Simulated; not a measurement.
Reactions of `CCOC(F)F`.

Isolated molecules relaxed with PBE0-D4/def2-TZVP; ΔE leaves out vibrations. CBS: MP2 limit from def2 TZ/QZ plus the TZ coupled-cluster correction, frozen cores. This one scheme is used for every species. Functionals use def2-TZVPP. Open shells (•) are unrestricted, without spin–orbit coupling. For Se outer-core shells are correlated without core-valence functions, which leaves a few kJ/mol of doubt a bond. Scalar relativity is left out up to krypton. Each species was taken in one conformer, which may not be the lowest.

```json
{"reaction": "`CCOC(F)F` + H–F → `FCOC(F)F` + CH₄", "ωB97X-V (kJ/mol)": "12", "r2SCAN-D4 (kJ/mol)": "10", "CCSD(T)/CBS(def2) (kJ/mol)": "26"}
{"reaction": "`CCOC(F)F` → `COC(F)F` + `[CH2]` (triplet)", "ωB97X-V (kJ/mol)": "459", "r2SCAN-D4 (kJ/mol)": "426", "CCSD(T)/CBS(def2) (kJ/mol)": "449"}
{"reaction": "`CCOC(F)F` + `ClC1=N[SiH2]1` → `FC(F)[SiH]1N=C1Cl` + ethanol", "ωB97X-V (kJ/mol)": "36", "r2SCAN-D4 (kJ/mol)": "35", "CCSD(T)/CBS(def2) (kJ/mol)": "31"}
{"reaction": "`CCOC(F)F` → `F[CH]F`• + `CC[O]`•", "ωB97X-V (kJ/mol)": "430", "r2SCAN-D4 (kJ/mol)": "403", "CCSD(T)/CBS(def2) (kJ/mol)": "447"}
{"reaction": "`CCOC(F)F` + H₂O → `CCOC(O)F` + H–F", "ωB97X-V (kJ/mol)": "6", "r2SCAN-D4 (kJ/mol)": "8", "CCSD(T)/CBS(def2) (kJ/mol)": "2"}
{"reaction": "`CCOC(F)F` + `Cl[SiH2][SeH]` → `C[Se][SiH2]Cl` + `COC(F)F`", "ωB97X-V (kJ/mol)": "13", "r2SCAN-D4 (kJ/mol)": "11", "CCSD(T)/CBS(def2) (kJ/mol)": "11"}
```

Largest T1 diagnostic: 0.018, for `CC[O]`•.

Wall times of runs on species here (2 to 13 atoms): PBE0-D4/def2-TZVPP single point (15 runs), 0.15 to 12 s each on 2 to 4 threads, plus one NVIDIA H100 GPU for one of the runs; PBE0-D4/def2-TZVP vibrational analysis (14 runs), 0.8 s to 3.6 min each on 2 to 4 threads, plus one NVIDIA H100 GPU for one of the runs. They ran on various AMD EPYC and Arm Neoverse processors (where recorded). Some hosts and some GPUs were shared, and the program was a development build.
